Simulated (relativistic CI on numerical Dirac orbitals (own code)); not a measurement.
Pa²⁷⁺: q coefficients and field-shift factors

Calculated at this level of theory: Dirac-Coulomb-Breit CI, orbitals from a KLI potential per configuration, derivatives by finite differences, unscaled Slater integrals, QED left out (own radial code, finite nucleus).

Configurations in the expansion (outside the closed core [Kr] 4d10): 4f14 5s2 5p2, 4f14 5s 5p3, 4f14 5s2 5p 5d, 4f14 5p4, 4f14 5s2 5d2, 4f14 5s 5p2 5d, 4f14 5s2 5p 5f, 4f12 5s2 5p4. Levels of other configurations are missing.

With x = (α/α₀)² − 1 an excitation energy changes as ω = ω₀ + qx; K = 2q/ω₀ is the relative enhancement. Terms are leading LS components, so labels can repeat. The field-shift factor is F = δν/δ⟨r²⟩ for the transition from the lowest level.

Lowest level 4f14 5s2 5p2 3P_0.

```csv
Level,ω₀ (cm⁻¹),q (cm⁻¹),F (GHz/fm²)
4f14 5s2 5p2 3P_1,489273,716800,-329
4f14 5s2 5p2 1D_2,510899,716200,-329
4f14 5s 5p3 3P°_2,1013672,846100,-2980
4f14 5s2 5p2 3P_2,1017056,1.435e+06,-674
4f14 5s2 5p2 1S_0,1064377,1.435e+06,-675
4f14 5s 5p3 3D°_1,1093397,840700,-2890
4f14 5s2 5p 5d 3F°_2,1316779,760400,-330
4f14 5s2 5p 5d 3D°_1,1407811,759400,-455
4f14 5s2 5p 5d 3P°_2,1430158,1.135e+06,-1530
4f14 5s2 5p 5d 3F°_3,1447621,965200,-769
4f14 5s 5p3 3D°_2,1517701,1.266e+06,-2130
4f14 5s 5p3 3D°_3,1547658,1.441e+06,-2780
4f14 5s 5p3 3P°_0,1564792,1.544e+06,-3240
4f14 5s 5p3 3P°_1,1605914,1.552e+06,-3210
4f14 5s 5p3 1D°_2,1620157,1.521e+06,-3070
4f14 5s 5p3 3S°_1,1627701,1.525e+06,-3220
4f14 5s 5p2 5d 5F_1,1835076,894700,-3010
4f14 5s 5p2 5d 3D_2,1850920,902200,-3030
4f14 5s2 5p 5d 3D°_2,1892471,1.469e+06,-778
4f14 5s2 5p 5d 3P°_1,1898267,1.486e+06,-770
4f14 5s2 5p 5d 3P°_0,1901304,1.468e+06,-692
4f14 5s2 5p 5d 3F°_3,1903146,1.46e+06,-632
4f14 5s2 5p 5d 3F°_4,1931313,1.566e+06,-599
```

At this charge energies of transitions that change n are usually good to better than 1 %, and those within a shell (Δn = 0) to a few per cent.

(1) Which transition from the lowest level has the largest |K|?

## Answers

(1) 4f14 5s2 5p2 3P_1 at 489273 cm⁻¹, K = 2.93.
